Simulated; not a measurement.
A set of 12 reactions (carbene extrusion), with CCSD(T)/CBS values in kJ/mol:

```tsv
reaction	ΔE
`CCCBO` → `[CH2]` (triplet) + `CCBO`	440.7
`BC(C)N=C=C` → `BCN=C=C` + `[CH2]` (triplet)	438.0
`BC(F)Cl` → `BCl` + `[CH]F`	256.5
`FC[SiH]1CC1` → `C1C[SiH2]1` + `[CH]F`	377.4
`BB(C)Cl` → `BBCl` + `[CH2]` (triplet)	488.6
`COBCl` → `[CH2]` (triplet) + `OBCl`	380.1
`C=C=CCO` → `[CH2]` (triplet) + `C=C=CO`	438.6
`CC(C)(C)CS` → `[CH2]` (triplet) + `CC(C)(C)S`	434.2
`C#CC(C)OC` → `C#CCOC` + `[CH2]` (triplet)	456.8
`C[S][GeH2][OH]` → `[CH2]` (triplet) + `[OH][GeH2][SH]`	418.6
`C[Se][InH][Cl]` → `[CH2]` (triplet) + `[Cl][InH][SeH]`	430.5
`C[CH2][In]([F])[F]` → `[CH3][In]([F])[F]` + `[CH2]` (triplet)	424.1
```

Program: an electronic-structure code. Geometries: PBE0-D4/def2-TZVP. ΔE: electronic, gas phase. CCSD(T)/CBS adds triple-zeta CCSD(T) − MP2 to the extrapolated MP2 energy (def2 sets, frozen cores). This one scheme is used for every species. DFT in def2-TZVPP. B3LYP here is the variant with VWN-RPA as its local correlation; programs differ in this. Triplets are unrestricted, without spin–orbit coupling. def2 core potentials past Kr. For Ge, In, Se outer-core shells are correlated without core-valence functions, which leaves a few kJ/mol of doubt a bond. Scalar relativity is left out up to krypton. Each species was taken in one conformer, which may not be the lowest. Close contacts that the SMILES don't draw, and that count in the energies: Cl···B 2.15 Å in `BC(F)Cl`.

(1) Give the mean, mean absolute and largest difference (level minus CCSD(T)/CBS, kJ/mol) for: r2SCAN-D4, PBE0-D4, B3LYP-D4, ωB97M-V, PBE, r2SCAN, PBE0, B3LYP, SCS-MP2/def2-TZVPP, CCSD/def2-TZVPP, HF/def2-QZVPP, MP2/def2-QZVPP, HF/CBS(def2), CCSD/CBS(def2). (Estimate.)

The largest T1 diagnostic in the set is 0.018, for `[CH]F` (customary mark 0.02).

CCSD(T)/CBS is a level of theory with its own doubt, and the functionals carry their triple-zeta basis error, so these figures describe this set and don't rank the functionals.

Results:

(1) Computed: 
| level | mean | mean absolute | largest |
| --- | --- | --- | --- |
| r2SCAN-D4 | -14.9 | 24.2 | 34.0 |
| PBE0-D4 | 1.9 | 8.0 | 34.2 |
| B3LYP-D4 | -6.4 | 7.2 | -11.1 |
| ωB97M-V | 1.4 | 1.8 | 4.2 |
| PBE | 2.2 | 6.4 | 30.4 |
| r2SCAN | -16.7 | 25.5 | 32.6 |
| PBE0 | -4.0 | 11.9 | 28.9 |
| B3LYP | -17.1 | 17.1 | -23.8 |
| SCS-MP2/def2-TZVPP | 1.6 | 2.0 | 4.3 |
| CCSD/def2-TZVPP | -21.6 | 21.6 | -26.7 |
| HF/def2-QZVPP | -134.6 | 134.6 | -155.5 |
| MP2/def2-QZVPP | 11.1 | 11.1 | 24.3 |
| HF/CBS(def2) | -134.6 | 134.6 | -155.5 |
| CCSD/CBS(def2) | -10.6 | 10.6 | -13.0 |

Wall-clock times of runs on species here (3 to 18 atoms): PBE0-D4/def2-TZVPP single point (26 runs), 0.5 to 7.5 s each on 2 to 4 threads, plus one NVIDIA H100 GPU for one of the runs; B97M-V/def2-TZVPP single point (21 runs), 1.1 to 15 s each on 2 to 4 threads, plus one NVIDIA H100 GPU for one of the runs; MP2/def2-QZVPP single point (22 runs), 6 to 52 s each on 2 to 4 threads, plus one NVIDIA H100 GPU for one of the runs; PBE0-D4/def2-TZVP vibrational analysis (20 runs), 1.9 s to 5.1 min each on 2 to 4 threads. They ran on various AMD EPYC, Arm Neoverse and Intel Xeon processors (where recorded). Some hosts and some GPUs were shared, and the program was a development build.
